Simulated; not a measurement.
Results of a calculation; reference values are marked as such.
Species: the aluminium ion Al3+. Configuration: [Ne] (the NIST ground configuration). Code: a radial shooting solver on a logarithmic mesh with Libxc functionals. Model: scalar-relativistic Kohn-Sham, SCAN, spin-polarised, spherical densities, finite nucleus; meta-GGA in the generalised Kohn-Sham scheme; Fermi nuclear charge, rms radius 3.061 fm.

Unscreened Slater integrals over Kohn-Sham orbitals (cm^-1). They are taken over the spin-up orbitals.

F0(2p,2p): 339370
F2(2p,2p): 155120
F0(2p,2s): 327910
G1(2p,2s): 196650
F0(2p,1s): 480480
G1(2p,1s): 62514
F0(2s,2s): 320770
F0(2s,1s): 454330
G0(2s,1s): 35979
F0(1s,1s): 1719500

Time and hardware: the run behind this took 0.09 s of wall time on one thread (processor not recorded).
